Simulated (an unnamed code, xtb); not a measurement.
One start relaxed at several levels (xtb for GFN2-xTB, else the unnamed code in def2-TZVP; the unnamed code runs unrestricted): Al(Me)F (intended: SMILES [CH3][Al][F]), torsions set: F6-Al1-C2-H3 = 90 deg.

```xyz
6

Al     1.1112     0.8420     0.0870
C     -0.6550    -0.1286    -0.1150
H     -1.2458    -0.1436     0.8041
H     -0.5450    -1.1669    -0.4443
H     -1.2433     0.3977    -0.8746
F      2.5778     0.1995     0.5430
```
Charge 0, spin multiplicity 2.

Bonds are judged by distance (1.2 times the sum of covalent radii, 1.32 for bridging hydrogen, 1.5 where pieces are held stiffly; atoms across a flat four-ring of two O, N, S or halogen bridges, and doubly bridged s-block atoms, are not joined).

The multiplicity alone is fixed; the levels may sit in different spatial states.

| level | first stationary point | lowering from it (kcal/mol) | final structure | point group | Al–C bonds (Å) | Al–F bonds (Å) | C–H bonds (Å) | lowest mode (cm⁻¹) | rough cost (core-s, shared machine) |
|---|---|---|---|---|---|---|---|---|---|
| GFN2-xTB | minimum | 0.0 | same bonds | Cs | 2.026 | 1.665 | 1.092 to 1.093 | 41 | - |
| PBE | minimum | 0.0 | same bonds | Cs | 1.982 | 1.681 | 1.097 to 1.101 | 50 | 100 |
| CAM-B3LYP | minimum | 0.0 | same bonds | Cs | 1.962 | 1.659 | 1.089 to 1.093 | 57 | 200 |

GFN2-xTB: This xTB method has no spin polarisation; the multiplicity only sets the occupations.
PBE, CAM-B3LYP: At the end point <S²> = 0.75.
